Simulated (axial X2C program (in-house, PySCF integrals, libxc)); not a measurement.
# Worked dissociation energy of LvH: PBE0, 2c

Calculated with an in-house all-electron X2C program for linear molecules (integrals from PySCF). Two-component (2c) means X2C with spin–orbit coupling and atomic mean-field two-electron Coulomb and Gaunt terms. Basis: Lv dyall-cv3z [14s16p11d8f1g], H dyall-v3z [6s2p1d] (cores contracted in-house); Gaussian nuclei, density fitting, unrestricted open shells. Masses: Lv 293 u (mass number), H 1.008 u.

Molecular state: Ω = 3/2 (⟨Sz⟩ = 0.53, ⟨Lz⟩ = 0.97 at PBE0).

- E(Lv) (2M_J = 2): -52126.150001 hartree
- E(H) (2M_J = 1): -0.501324 hartree
- E(LvH) at Re: -52126.717537 hartree
- ωe: 1386.8 cm⁻¹
- ωexe: 19.7 cm⁻¹

**Question.** Work out De and D0.

**Answer.** De = -52126.150001 + (-0.501324) − (-52126.717537) = 0.06621 hartree = 1.802 eV. The zero-point energy is ωe/2 − ωexe/4 = 688 cm⁻¹ = 0.085 eV, so D0 = 1.716 eV.

The state is a single determinant with fixed occupations, the lowest that a limited PBE0 search found. Dissociation energies refer to the lowest single-determinant-based atoms at the same level and basis. Density functionals use the spin component along the axis (collinear). Without a current term, density functionals place determinants with orbital angular momentum somewhat too high.

Each atomic determinant is the lowest at this level and need not be a pure J level. Totals compare only within one Hamiltonian and basis.

Time and hardware: the run behind this (2 atoms in its input) took 11 s (wall time) on one thread of Intel Xeon at 2.3 GHz. The host was shared with other jobs, which can slow a run.
